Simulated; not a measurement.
# Nudged elastic band run: CH7ClGe

input.yaml

```yaml
crystal:
  periodic: [false, false, false]
  atoms:
    - { symbol: Ge, position_ang: [-0.108307, 0.291531, -0.157664] }
    - { symbol: H, position_ang: [-0.312211, 0.135777, 1.360158] }
    - { symbol: H, position_ang: [1.393587, 0.449244, -0.435224] }
    - { symbol: C, position_ang: [-1.092824, 1.862143, -0.80306] }
    - { symbol: H, position_ang: [-2.159659, 1.755989, -0.600931] }
    - { symbol: H, position_ang: [-0.737496, 2.767275, -0.308408] }
    - { symbol: H, position_ang: [-0.957548, 1.983083, -1.878874] }
    - { symbol: H, position_ang: [-0.615664, -0.980271, -0.852039] }
    - { symbol: Cl, position_ang: [1.776461, -2.853952, 1.696818] }
    - { symbol: H, position_ang: [1.18306, -2.186419, 2.602626] }
basis:
  gaussian: { orbitals: def2-SVP }
hamiltonian:
  xc: hf
neb:
  order_check: false
  images: 9
  f_tol: 0.05
  max_iterations: 60
  final_atoms:
    - { symbol: Ge, position_ang: [0.51492831, 0.05643927, -0.92711688] }
    - { symbol: H, position_ang: [-1.32689388, -1.47630615, 2.98523456] }
    - { symbol: H, position_ang: [1.45410762, 0.34926124, -2.09752069] }
    - { symbol: C, position_ang: [-0.61838703, 1.57529685, -0.47976771] }
    - { symbol: H, position_ang: [-1.225373, 1.34716046, 0.39638829] }
    - { symbol: H, position_ang: [-0.00603389, 2.45047247, -0.26217105] }
    - { symbol: H, position_ang: [-1.28105533, 1.80915649, -1.31501777] }
    - { symbol: H, position_ang: [-0.2837446, -1.22220836, -1.18045338] }
    - { symbol: Cl, position_ang: [1.79435299, -0.34928546, 0.79722638] }
    - { symbol: H, position_ang: [-0.6525022, -1.31558682, 2.70660023] }
  initial_path:
    images:
      - { positions_ang: [[-0.108307, 0.291531, -0.157664], [-0.312211, 0.135777, 1.360158], [1.393587, 0.449244, -0.435224], [-1.092824, 1.862143, -0.80306], [-2.159659, 1.755989, -0.600931], [-0.737496, 2.767275, -0.308408], [-0.957548, 1.983083, -1.878874], [-0.615664, -0.980271, -0.852039], [1.776461, -2.853952, 1.696818], [1.18306, -2.186419, 2.602626]] }
      - { positions_ang: [[-0.08644827, 0.23350975, -0.12705009], [-0.25024572, 0.10313235, 1.46716304], [1.40756857, 0.36203601, -0.45179532], [-1.05933931, 1.81132768, -0.76936772], [-2.12310152, 1.67586641, -0.65769144], [-0.77210227, 2.68995915, -0.21429413], [-0.84892067, 1.98643384, -1.81084814], [-0.63746189, -1.0356861, -0.78988563], [1.68522926, -2.6839956, 1.50984652], [1.05422083, -1.91818349, 2.46732491]] }
      - { positions_ang: [[-0.06458954, 0.17548849, -0.09643619], [-0.18828043, 0.0704877, 1.57416807], [1.42155014, 0.27482802, -0.46836664], [-1.02585463, 1.76051235, -0.73567544], [-2.08654404, 1.59574382, -0.71445188], [-0.80670855, 2.6126433, -0.12018026], [-0.74029333, 1.98978468, -1.74282227], [-0.65925979, -1.09110119, -0.72773226], [1.59399751, -2.51403919, 1.32287505], [0.92538165, -1.64994798, 2.33202382]] }
      - { positions_ang: [[-0.04273081, 0.11746724, -0.06582228], [-0.12631515, 0.03784305, 1.68117311], [1.43553171, 0.18762003, -0.48493796], [-0.99236994, 1.70969703, -0.70198315], [-2.04998656, 1.51562123, -0.77121233], [-0.84131482, 2.53532745, -0.02606639], [-0.631666, 1.99313553, -1.67479641], [-0.68105768, -1.14651629, -0.66557889], [1.50276577, -2.34408279, 1.13590357], [0.79654248, -1.38171247, 2.19672273]] }
      - { positions_ang: [[-0.02087208, 0.05944598, -0.03520837], [-0.06434986, 0.0051984, 1.78817814], [1.44951329, 0.10041204, -0.50150928], [-0.95888525, 1.65888171, -0.66829087], [-2.01342908, 1.43549864, -0.82797277], [-0.87592109, 2.4580116, 0.06804748], [-0.52303867, 1.99648637, -1.60677054], [-0.70285557, -1.20193139, -0.60342552], [1.41153402, -2.17412638, 0.9489321], [0.6677033, -1.11347696, 2.06142164]] }
      - { positions_ang: [[0.00098665, 0.00142473, -0.00459447], [-0.00238458, -0.02744625, 1.89518318], [1.46349486, 0.01320405, -0.5180806], [-0.92540057, 1.60806638, -0.63459859], [-1.97687161, 1.35537605, -0.88473321], [-0.91052736, 2.38069574, 0.16216134], [-0.41441133, 1.99983721, -1.53874468], [-0.72465347, -1.25734648, -0.54127215], [1.32030228, -2.00416998, 0.76196062], [0.53886413, -0.84524145, 1.92612055]] }
      - { positions_ang: [[0.10377499, 0.01242763, -0.18909895], [-0.26728644, -0.31721823, 2.11319345], [1.46161741, 0.08041549, -0.83396862], [-0.86399786, 1.60151248, -0.60363241], [-1.82657189, 1.35373293, -0.62850891], [-0.72962867, 2.39465109, 0.07729487], [-0.58774013, 1.96170107, -1.4939993], [-0.63647169, -1.25031886, -0.6691084], [1.41511242, -1.67319308, 0.76901378], [0.30059086, -0.93931052, 2.08221648]] }
      - { positions_ang: [[0.20656332, 0.02343054, -0.37360343], [-0.5321883, -0.60699021, 2.33120373], [1.45973996, 0.14762693, -1.14985663], [-0.80259515, 1.59495857, -0.57266624], [-1.67627216, 1.35208981, -0.37228461], [-0.54872997, 2.40860644, -0.00757161], [-0.76106893, 1.92356492, -1.44925391], [-0.54828992, -1.24329123, -0.79694464], [1.50992256, -1.34221617, 0.77606693], [0.0623176, -1.0333796, 2.23831242]] }
      - { positions_ang: [[0.30935165, 0.03443345, -0.55810792], [-0.79709016, -0.89676219, 2.54921401], [1.45786252, 0.21483837, -1.46574465], [-0.74119244, 1.58840467, -0.54170006], [-1.52597244, 1.3504467, -0.11606031], [-0.36783128, 2.42256178, -0.09243809], [-0.93439773, 1.88542878, -1.40450853], [-0.46010815, -1.23626361, -0.92478089], [1.6047327, -1.01123927, 0.78312008], [-0.17595567, -1.12744867, 2.39440836]] }
      - { positions_ang: [[0.41213998, 0.04543636, -0.7426124], [-1.06199202, -1.18653417, 2.76722429], [1.45598507, 0.2820498, -1.78163267], [-0.67978973, 1.58185076, -0.51073388], [-1.37567272, 1.34880358, 0.14016399], [-0.18693258, 2.43651713, -0.17730457], [-1.10772653, 1.84729264, -1.35976315], [-0.37192637, -1.22923598, -1.05261714], [1.69954285, -0.68026237, 0.79017323], [-0.41422893, -1.22151775, 2.5505043]] }
      - { positions_ang: [[0.51492831, 0.05643927, -0.92711688], [-1.32689388, -1.47630615, 2.98523456], [1.45410762, 0.34926124, -2.09752069], [-0.61838703, 1.57529685, -0.47976771], [-1.225373, 1.34716046, 0.39638829], [-0.00603389, 2.45047247, -0.26217105], [-1.28105533, 1.80915649, -1.31501777], [-0.2837446, -1.22220836, -1.18045338], [1.79435299, -0.34928546, 0.79722638], [-0.6525022, -1.31558682, 2.70660023]] }
```

Launched with:

```bash
$ dft run input.yaml --threads 2 --pin off --max-ram 3072MiB --backend cpu --events-out ev --progress --plain --runs-dir out
```

Output, in part (warnings, iteration lines, the closing report on the highest movable image, with atoms numbered from 0):

```
NEB end point (image 0): max|allowed force component| = 8.109e-3 eV/Å (the criterion of neb.relax_end_points is 1.000e-2)
NEB end point (image 10): max|allowed force component| = 7.649e-3 eV/Å (the criterion of neb.relax_end_points is 1.000e-2)
NEB iter   1: max|band force component| = 9.126e0 eV/Å  barrier→ = 3.7141 eV  barrier← = 4.2052 eV  Δτ_max = 0.2000 Å  (348 SCF iters)
NEB iter   2: max|band force component| = 2.474e0 eV/Å  barrier→ = 2.9480 eV  barrier← = 3.4391 eV  Δτ_max = 0.2000 Å  (286 SCF iters)
NEB iter   3: max|band force component| = 1.981e0 eV/Å  barrier→ = 2.4158 eV  barrier← = 2.9069 eV  Δτ_max = 0.2000 Å  (274 SCF iters)
NEB iter   4: max|band force component| = 1.133e0 eV/Å  barrier→ = 2.4439 eV  barrier← = 2.9350 eV  Δτ_max = 0.2000 Å  (276 SCF iters)
NEB iter   5: max|band force component| = 8.948e-1 eV/Å  barrier→ = 2.6281 eV  barrier← = 3.1192 eV  Δτ_max = 0.2000 Å  (270 SCF iters)
NEB iter   6: max|band force component| = 9.535e-1 eV/Å  barrier→ = 2.5276 eV  barrier← = 3.0187 eV  Δτ_max = 0.1003 Å  (269 SCF iters)
NEB iter   7: max|band force component| = 1.319e0 eV/Å  barrier→ = 2.4191 eV  barrier← = 2.9102 eV  Δτ_max = 0.0507 Å  (272 SCF iters)
NEB iter   8: max|band force component| = 4.042e-1 eV/Å  barrier→ = 2.3207 eV  barrier← = 2.8118 eV  CI = image 4  Δτ_max = 0.0998 Å  (276 SCF iters)
NEB iter   9: max|band force component| = 3.024e-1 eV/Å  barrier→ = 2.3573 eV  barrier← = 2.8484 eV  CI = image 4  Δτ_max = 0.1000 Å  (278 SCF iters)
NEB iter  10: max|band force component| = 5.772e-1 eV/Å  barrier→ = 2.3396 eV  barrier← = 2.8307 eV  CI = image 4  Δτ_max = 0.0496 Å  (277 SCF iters)
NEB iter  11: max|band force component| = 1.338e-1 eV/Å  barrier→ = 2.3346 eV  barrier← = 2.8257 eV  CI = image 4  Δτ_max = 0.1007 Å  (284 SCF iters)
NEB iter  12: max|band force component| = 2.125e-1 eV/Å  barrier→ = 2.3308 eV  barrier← = 2.8219 eV  CI = image 4  Δτ_max = 0.0501 Å  (267 SCF iters)
NEB iter  13: max|band force component| = 2.122e-1 eV/Å  barrier→ = 2.3280 eV  barrier← = 2.8191 eV  CI = image 4  Δτ_max = 0.0251 Å  (275 SCF iters)
NEB iter  14: max|band force component| = 1.525e-1 eV/Å  barrier→ = 2.3266 eV  barrier← = 2.8177 eV  CI = image 4  Δτ_max = 0.0251 Å  (277 SCF iters)
NEB iter  15: max|band force component| = 7.701e-2 eV/Å  barrier→ = 2.3258 eV  barrier← = 2.8169 eV  CI = image 4  Δτ_max = 0.0499 Å  (264 SCF iters)
NEB iter  16: max|band force component| = 7.787e-2 eV/Å  barrier→ = 2.3249 eV  barrier← = 2.8160 eV  CI = image 4  Δτ_max = 0.0499 Å  (269 SCF iters)
NEB iter  17: max|band force component| = 8.325e-2 eV/Å  barrier→ = 2.3246 eV  barrier← = 2.8157 eV  CI = image 4  Δτ_max = 0.0499 Å  (256 SCF iters)
NEB iter  18: max|band force component| = 6.809e-2 eV/Å  barrier→ = 2.3244 eV  barrier← = 2.8155 eV  CI = image 4  Δτ_max = 0.0499 Å  (239 SCF iters)
NEB iter  19: max|band force component| = 5.421e-2 eV/Å  barrier→ = 2.3244 eV  barrier← = 2.8155 eV  CI = image 4  Δτ_max = 0.0499 Å  (238 SCF iters)
NEB iter  20: max|band force component| = 4.455e-2 eV/Å  barrier→ = 2.3243 eV  barrier← = 2.8154 eV  CI = image 4  Δτ_max = 0.0000 Å  (519 SCF iters)
Total energy: -70104.22866095 eV, -2576.2828849370 hartree
Atom 0 at     0.178654    -0.102963    -0.274119 Å, force     0.009360    -0.004305    -0.002603 eV/Å
Atom 1 at    -0.242499     0.072774     1.514350 Å, force    -0.001397     0.000009     0.001650 eV/Å
Atom 2 at     1.636579     0.191051    -0.548318 Å, force    -0.004333    -0.000529     0.000224 eV/Å
Atom 3 at    -0.887521     1.530476    -0.476281 Å, force     0.008112     0.006195     0.000941 eV/Å
Atom 4 at    -1.918466     1.378402    -0.155533 Å, force    -0.007695    -0.000255     0.000939 eV/Å
Atom 5 at    -0.457718     2.359236     0.087491 Å, force    -0.003210     0.001729     0.000186 eV/Å
Atom 6 at    -0.895047     1.805048    -1.534822 Å, force    -0.001192    -0.001738    -0.001695 eV/Å
Atom 7 at    -0.535653    -1.275061    -0.908629 Å, force    -0.000128     0.000447     0.001231 eV/Å
Atom 8 at     1.274988    -2.107351     1.306477 Å, force    -0.003328     0.001355     0.000983 eV/Å
Atom 9 at     0.216081    -0.627213     1.612785 Å, force     0.003811    -0.002909    -0.001854 eV/Å
Dipole moment:    -0.614892     1.047683    -0.574809 e Å
```

The run converged. Neighbouring images differ by up to 1.5 eV, so the band resolves the path poorly. A vibrational analysis at the climbing image gives one clearly imaginary mode, 838i cm⁻¹: a first-order saddle point. The orbitals stay closed-shell, which can raise the energy where a bond breaks towards radicals; this wasn't checked here.

Final band (atoms are numbered from 1 in the order of the input):

```tsv
image	path coordinate (Å)	energy (kJ/mol)	Ge1–H2 (Å)	Cl9–H10 (Å)	Ge1–Cl9 (Å)
0	0.00	0.0	1.54	1.27	4.11
1	0.72	1.6	1.54	1.27	3.98
2	1.45	15.8	1.54	1.27	3.56
3	2.17	78.0	1.58	1.32	3.07
4	2.89	224.3	1.85	1.85	2.78
5	3.89	93.1	2.47	2.18	2.31
6	4.89	-8.6	3.22	2.46	2.20
7	5.89	-41.8	4.03	2.80	2.19
8	6.89	-47.2	4.69	3.17	2.19
9	7.89	-47.5	4.77	3.25	2.18
10	8.90	-47.4	4.59	3.25	2.19
```

The run took 4.1 min on 2 threads of Arm Neoverse V1 (shared host), peak memory 0.21 GiB.
